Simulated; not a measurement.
Po4+, 80 electrons, occupied as [Xe] 4f14 5d8 6s2 6p2 (not the ground configuration). All-electron calculation, scalar-relativistic Kohn-Sham, LDA (Slater exchange, Perdew-Wang correlation), spin-unpolarised, spherical densities, point nucleus. Program: a radial shooting solver on a logarithmic mesh with Libxc functionals.

X-ray form factor f0, the Fourier transform of the density (f0(0) = 80):

sin(theta)/lambda (1/angstrom),f0 (electrons)
0.05,79.222
0.1,77.055
0.15,73.913
0.2,70.271
0.25,66.513
0.3,62.864
0.4,56.206
0.5,50.426
0.6,45.431
0.8,37.409
1,31.251
1.25,25.240
1.5,20.786
2,15.640

Time and hardware: the run behind this took 0.17 s (wall time) on one thread of Arm Neoverse V2. The host was shared, so the time is rough.
